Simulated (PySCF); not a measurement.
# Ionisation energy of U(91+) by level of theory

U(91+) 1s1 (2S) → U(92+) (bare nucleus), as a difference of total energies. Calculation: PySCF 2.14, in an uncontracted even-tempered set (15 s from 330 bohr⁻², ratio 2.2; 7 p from 500 bohr⁻², ratio 2.4; 4 d from 1500 bohr⁻², ratio 2.4; 3 f from 2300 bohr⁻², ratio 2.4; 3 g from 3400 bohr⁻², ratio 2.4); no relativity, point nucleus. The calculations carry no spin-orbit coupling.

```csv
method,ionisation energy (eV),difference from reference (eV)
UHF,115158.5,-16657.7
LDA,115049.5,-16766.7
PBE,115142.3,-16673.9
PBE0,115146.4,-16669.8
r2SCAN,115158.5,-16657.7
r2SCANh,115158.5,-16657.7
PBEsol,115109.2,-16707.0
```

Reference: 131816.2 ± 0.5 eV (theoretical estimate listed by NIST; NIST Atomic Spectra Database, ionization energies).

The gap to the reference is mostly relativistic.
